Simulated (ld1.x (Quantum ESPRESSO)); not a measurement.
# PBE PAW dataset for Pu, scalar-relativistic all-electron reference.

Input for ld1.x (Quantum ESPRESSO) 7.5:

```
&input
   title='Pu', zed=94., rel=1, dft='PBE', iswitch=3,
   config='[Rn] 5f6 6d0 7s0 7p0',
   nld=4, rlderiv=4.20, eminld=-7.0, emaxld=5.0, deld=0.02
 /
 &inputp
   pseudotype=3, lpaw=.true., tm=.true., lloc=-1, rcloc=1.45,
   nlcc=.false.,
   which_augfun='PSQ', rmatch_augfun=1.70,
   file_pseudopw='Pu.UPF', file_wfcaegen='ae.wfc', file_wfcncgen='nc.wfc', file_beta='beta', file_chi='chi', file_wfcusgen='us.wfc'
 /
8
6S  1  0   2.00   0.00  2.10  2.35  0.0
7S  2  0   0.00   0.00  2.10  2.35  0.0
6P  2  1   6.00   0.00  2.65  3.10  0.0
7P  3  1   0.00   0.00  2.65  3.10  0.0
6D  3  2   0.00   0.00  2.90  3.85  0.0
6D  3  2   0.00   3.95  2.90  3.85  0.0
5F  4  3   6.00   0.00  1.50  1.90  0.0
5F  4  3   0.00  -0.55  1.50  1.90  0.0
 &test
   configts(1)='5f6 6s2 6p6 6d0 7s0 7p0'
 /
```

Command:

```bash
ld1.x < Pu.in > Pu.out
```

The program printed (shortened: banner, matrices, multipoles, cross overlaps and the repeated all-electron block are left out):

```
Program LD1 v.7.5
     --------------------------- All-electron run ----------------------------

     Pu
     scalar relativistic calculation

     atomic number is 94.00
     dft =PBE   lsd =0 sic =0 latt =0  beta=0.20 tr2=1.0E-14
     Exchange-correlation= PBE
                           (   1   4   3   4   0   0   0)
     mesh =1293 r(mesh) = 100.15362 a.u. xmin = -7.00 dx = 0.01250
     1 Ry =  13.60569312 eV, c = 137.03599908

     n l     nl                  e(Ry)          e(Ha)          e(eV)
     1 0     1S 1( 2.00)     -8997.9766     -4498.9883   -122423.7080
     2 0     2S 1( 2.00)     -1696.9694      -848.4847    -23088.4443
     2 1     2P 1( 6.00)     -1397.7525      -698.8762    -19017.3913
     3 0     3S 1( 2.00)      -432.0546      -216.0273     -5878.4028
     3 1     3P 1( 6.00)      -349.4930      -174.7465     -4755.0942
     4 0     4S 1( 2.00)      -112.1137       -56.0569     -1525.3851
     4 1     4P 1( 6.00)       -85.1895       -42.5948     -1159.0623
     3 2     3D 1(10.00)      -280.5822      -140.2911     -3817.5149
     5 0     5S 1( 2.00)       -25.7642       -12.8821      -350.5397
     5 1     5P 1( 6.00)       -17.3603        -8.6801      -236.1985
     4 2     4D 1(10.00)       -59.0200       -29.5100      -803.0083
     6 0     6S 1( 2.00)        -4.5873        -2.2937       -62.4136
     5 2     5D 1(10.00)        -8.7610        -4.3805      -119.2000
     4 3     4F 1(14.00)       -31.5788       -15.7894      -429.6510
     6 1     6P 1( 6.00)        -2.6266        -1.3133       -35.7374
     5 3     5F 1( 6.00)        -1.1182        -0.5591       -15.2136
     6 2     6D 1( 0.00)        -0.9661        -0.4830       -13.1442
     7 0     7S 1( 0.00)        -1.0728        -0.5364       -14.5956
     7 1     7P 1( 0.00)        -0.7138        -0.3569        -9.7116

     final scf error:  5.7E-15 reached in  33 iterations

     Etot =  -59140.779090 Ry,  -29570.389545 Ha, -804651.291352 eV

     Ekin =   70326.937581 Ry,   35163.468791 Ha,  956846.731008 eV
     Encl = -150344.875339 Ry,  -75172.437670 Ha,-2045546.236478 eV
     Eh   =   21858.326531 Ry,   10929.163266 Ha,  297397.682964 eV
     Exc  =    -981.167863 Ry,    -490.583932 Ha,  -13349.468846 eV

     normalization and overlap integrals

     s(1S/1S) =  1.000000  <r> =   0.0132  <r2> =    0.0002  r(max) =   0.0078
     s(2S/2S) =  1.000000  <r> =   0.0554  <r2> =    0.0037  r(max) =   0.0465
     s(2P/2P) =  1.000000  <r> =   0.0520  <r2> =    0.0033  r(max) =   0.0400
     s(3S/3S) =  1.000000  <r> =   0.1430  <r2> =    0.0235  r(max) =   0.1329
     s(3P/3P) =  1.000000  <r> =   0.1479  <r2> =    0.0254  r(max) =   0.1362
     s(4S/4S) =  1.000000  <r> =   0.3091  <r2> =    0.1078  r(max) =   0.2957
     s(4P/4P) =  1.000000  <r> =   0.3340  <r2> =    0.1266  r(max) =   0.3148
     s(3D/3D) =  1.000000  <r> =   0.1347  <r2> =    0.0212  r(max) =   0.1115
     s(5S/5S) =  1.000000  <r> =   0.6390  <r2> =    0.4563  r(max) =   0.6106
     s(5P/5P) =  1.000000  <r> =   0.7210  <r2> =    0.5833  r(max) =   0.6748
     s(4D/4D) =  1.000000  <r> =   0.3462  <r2> =    0.1378  r(max) =   0.3188
     s(6S/6S) =  1.000000  <r> =   1.4161  <r2> =    2.2407  r(max) =   1.2927
     s(5D/5D) =  1.000000  <r> =   0.8436  <r2> =    0.8084  r(max) =   0.7647
     s(4F/4F) =  1.000000  <r> =   0.3404  <r2> =    0.1354  r(max) =   0.2744
     s(6P/6P) =  1.000000  <r> =   1.7632  <r2> =    3.4968  r(max) =   1.5593
     s(5F/5F) =  1.000000  <r> =   1.3843  <r2> =    2.3937  r(max) =   0.9942
     s(6D/6D) =  1.000000  <r> =   2.7860  <r2> =    8.9227  r(max) =   2.2687
     s(7S/7S) =  1.000000  <r> =   3.4896  <r2> =   13.5468  r(max) =   3.1794
     s(7P/7P) =  1.000000  <r> =   4.4775  <r2> =   22.3170  r(max) =   4.0825

     ------------------------ End of All-electron run ------------------------

     --------------------- Generating PAW atomic setup --------------------

      Generating local potential from pseudized AE potential:
      Matching radius rcloc =   1.4500

      Local pseudo, rcloc= 1.465 Estimated cut-off energy=    11.39 Ry

      Computing core charge for PAW:

       r > 1.03 : true rho core
       r < 1.03 : rho core = a sin(br)/r    a=  28.68  b=   2.57

      Integrated core pseudo-charge :  15.20
      Wfc-us  6S rcutus= 2.355  Estimated cut-off energy=    10.17 Ry
      Wfc-us  7S rcutus= 2.355  Estimated cut-off energy=    20.59 Ry
      Wfc-us  6P rcutus= 3.101  Estimated cut-off energy=     9.15 Ry
      Wfc-us  7P rcutus= 3.101  Estimated cut-off energy=    17.20 Ry
      Wfc-us  6D rcutus= 3.883  Estimated cut-off energy=     7.88 Ry
      Wfc-us  6D rcutus= 3.883  Estimated cut-off energy=    13.97 Ry
      Wfc-us  5F rcutus= 1.881  Estimated cut-off energy=    44.91 Ry
      Wfc-us  5F rcutus= 1.881  Estimated cut-off energy=    51.31 Ry

     Required augmentation: PSQ   radius:    1.700000

     Q pseudized with Bessel functions
     Expected ecutrho=     218.1031 due to l1=  3   l2=  3

     Estimated PAW energy =-1098.198598 Ryd

     ------------------- End of pseudopotential generation -------------------

     Computing logarithmic derivative in   4.21216
     Computing logarithmic derivative in   4.21216
     Computing the partial wave expansion
     R is outside the sphere for l=    0 j= 0.00
     R is outside the sphere for l=    0 j= 0.00
     R is outside the sphere for l=    1 j= 0.00
     R is outside the sphere for l=    1 j= 0.00
     R is outside the sphere for l=    2 j= 0.00
     R is outside the sphere for l=    2 j= 0.00
     R is outside the sphere for l=    3 j= 0.00
     R is outside the sphere for l=    3 j= 0.00

     ---------------------- Testing the pseudopotential ----------------------

     Pu
     scalar relativistic calculation

     atomic number is 94.00   valence charge is 16.00
     dft = SLA  PW   PBX  PBC   lsd =0 sic =0 latt =0  beta=0.20 tr2=1.0E-14
     mesh =1293 r(mesh) = 100.15362 xmin = -7.00 dx = 0.01250

     n l     nl             e AE (Ry)        e PS (Ry)    De AE-PS (Ry)
     4 3     5F   1( 6.00)       -1.11818       -1.11818        0.00000
     1 0     6S   1( 2.00)       -4.58732       -4.58731       -0.00000
     2 1     6P   1( 6.00)       -2.62665       -2.62665        0.00000
     3 2     6D   1( 0.00)       -0.96608       -0.96608       -0.00000
     2 0     7S   1( 0.00)       -1.07276       -1.07276       -0.00000
     3 1     7P   1( 0.00)       -0.71379       -0.71379       -0.00000

     eps = 3.7E-17  iter =  6

     Etot =  -59140.779090 Ry,  -29570.389545 Ha, -804651.291352 eV
     Etotps = -1098.198598 Ry,    -549.099299 Ha,  -14941.753112 eV

     Ekin =     295.651965 Ry,     147.825983 Ha,    4022.549912 eV
     Encl =    -526.749729 Ry,    -263.374865 Ha,   -7166.795167 eV
     Ehrt =     114.067025 Ry,      57.033513 Ha,    1551.960944 eV
     Ecxc =    -981.167860 Ry,    -490.583930 Ha,  -13349.468801 eV

     ---------------------- End of pseudopotential test ----------------------
```

Note: ghost state, extra bound levels that the all-electron valence spectrum of the same l lacks: s at -129.8 eV (p not tested). A true bound ghost makes a file unfit for plane-wave use. Its overlap operator is not positive definite in a basis up to 400 Ry (lowest eigenvalue p -0.44), so the file is unfit for use: the generalised eigenproblem breaks down once the basis is large enough, and its test numbers describe a broken file.

Generation and configuration tests took about 3.8 s on one core of a shared server CPU.

Transferability test of the new file with ld1.x, input:

```
&input
   title='Pu', zed=94., rel=1, dft='PBE', iswitch=2,
   config='[Rn] 5f6 6d0 7s0 7p0'
 /
 &test
   file_pseudo='Pu.UPF', nconf=8,
   configts(1)='5f6 6s2 6p6 6d0 7s0 7p0',
   configts(2)='5f6 6s2 6p6 6d0 7s2 7p0',
   configts(3)='5f6 6s2 6p6 6d0 7s1 7p0',
   configts(4)='5f5 6s2 6p6 6d0 7s0 7p0',
   configts(5)='5f7 6s2 6p6 6d0 7s0 7p0',
   configts(6)='5f5 6s2 6p6 6d1 7s2 7p0',
   configts(7)='5f6 6s1 6p6 6d0 7s2 7p0',
   configts(8)='5f6 6s2 6p6 6d0 7s0 7p2'
 /
```

```bash
ld1.x < Pu.test.in > Pu.test.out
```

Pseudopotential blocks of its output, shortened (energy terms left out; the distinct warnings before each block abridged to one line each):

```
     ---------------------- Testing the pseudopotential ----------------------

     n l     nl             e AE (Ry)        e PS (Ry)    De AE-PS (Ry)
     4 3     5F   1( 6.00)       -1.11818       -1.11818        0.00000
     1 0     6S   1( 2.00)       -4.58732       -4.58731       -0.00000
     2 1     6P   1( 6.00)       -2.62665       -2.62665        0.00000
     3 2     6D   1( 0.00)       -0.96608       -0.96608       -0.00000
     2 0     7S   1( 0.00)       -1.07276       -1.07276       -0.00000
     3 1     7P   1( 0.00)       -0.71379       -0.71379       -0.00000

     eps = 3.8E-17  iter =  6

     Etot =  -59140.779090 Ry,  -29570.389545 Ha, -804651.291353 eV
     Etotps = -1098.198598 Ry,    -549.099299 Ha,  -14941.753112 eV

     ---------------------- End of pseudopotential test ----------------------

          Warning: n=3, l=1 expected 1 nodes, found 2
     ---------------------- Testing the pseudopotential ----------------------

     n l     nl             e AE (Ry)        e PS (Ry)    De AE-PS (Ry)
     4 3     5F   1( 6.00)       -0.14494       -0.15061        0.00567  !
     1 0     6S   1( 2.00)       -3.60249       -3.60264        0.00015
     2 1     6P   1( 6.00)       -1.64495       -1.64382       -0.00113
     3 2     6D   1( 0.00)       -0.09671       -0.08554       -0.01117  !
     2 0     7S   1( 2.00)       -0.28310       -0.28249       -0.00061
     3 1     7P   1( 0.00)       -0.07073       -0.07073        0.00000

     eps = 1.0E-15  iter = 21

     Etot =  -59142.105551 Ry,  -29571.052776 Ha, -804669.338779 eV
     Etotps = -1099.525359 Ry,    -549.762680 Ha,  -14959.804616 eV
     dEtot_ae =      -1.326461 Ry
     dEtot_ps =      -1.326761 Ry,   Delta E=       0.000300 Ry

     ---------------------- End of pseudopotential test ----------------------

          ---------------------- Testing the pseudopotential ----------------------

     n l     nl             e AE (Ry)        e PS (Ry)    De AE-PS (Ry)
     4 3     5F   1( 6.00)       -0.59616       -0.59755        0.00139
     1 0     6S   1( 2.00)       -4.05861       -4.05770       -0.00091
     2 1     6P   1( 6.00)       -2.10159       -2.10039       -0.00120
     3 2     6D   1( 0.00)       -0.50007       -0.49292       -0.00715  !
     2 0     7S   1( 1.00)       -0.65609       -0.65568       -0.00041
     3 1     7P   1( 0.00)       -0.37251       -0.37251        0.00000

     eps = 6.8E-15  iter = 18

     Etot =  -59141.640527 Ry,  -29570.820263 Ha, -804663.011794 eV
     Etotps = -1099.060405 Ry,    -549.530202 Ha,  -14953.478587 eV
     dEtot_ae =      -0.861437 Ry
     dEtot_ps =      -0.861807 Ry,   Delta E=       0.000370 Ry

     ---------------------- End of pseudopotential test ----------------------

          Warning: n=2, l=1 expected 0 nodes, found 2
     Warning: n=3, l=2 expected 0 nodes, found 1
     ---------------------- Testing the pseudopotential ----------------------

     n l     nl             e AE (Ry)        e PS (Ry)    De AE-PS (Ry)
     4 3     5F   1( 5.00)       -2.08319       -2.23708        0.15389  !
     1 0     6S   1( 2.00)       -5.54010       -5.62589        0.08578  !
     2 1     6P   1( 6.00)       -3.50697       -3.55899        0.05203  !
     3 2     6D   1( 0.00)       -1.67300       -1.53737       -0.13563  !
     2 0     7S   1( 0.00)       -1.66001       -1.66236        0.00235
     3 1     7P   1( 0.00)       -1.19864       -1.17791       -0.02073  !

     eps = 8.0E-16  iter = 20

     Etot =  -59139.186885 Ry,  -29569.593443 Ha, -804629.628303 eV
     Etotps = -1096.540174 Ry,    -548.270087 Ha,  -14919.189101 eV
     dEtot_ae =       1.592205 Ry
     dEtot_ps =       1.658424 Ry,   Delta E=      -0.066219 Ry

     ---------------------- End of pseudopotential test ----------------------

          ---------------------- Testing the pseudopotential ----------------------

     n l     nl             e AE (Ry)        e PS (Ry)    De AE-PS (Ry)
     4 3     5F   1( 7.00)       -0.33486       -0.30657       -0.02829  !
     1 0     6S   1( 2.00)       -3.79463       -3.78975       -0.00488
     2 1     6P   1( 6.00)       -1.88259       -1.88779        0.00519  !
     3 2     6D   1( 0.00)       -0.38690       -0.47587        0.08897  !
     2 0     7S   1( 0.00)       -0.57419       -0.58538        0.01119  !
     3 1     7P   1( 0.00)       -0.32325       -0.32325        0.00000

     eps = 3.3E-15  iter = 24

     Etot =  -59141.487251 Ry,  -29570.743626 Ha, -804660.926381 eV
     Etotps = -1098.877945 Ry,    -549.438973 Ha,  -14950.996101 eV
     dEtot_ae =      -0.708161 Ry
     dEtot_ps =      -0.679347 Ry,   Delta E=      -0.028814 Ry

     ---------------------- End of pseudopotential test ----------------------
```

The test run then stopped with an error in new_paw_hamiltonian: “negative rho”.
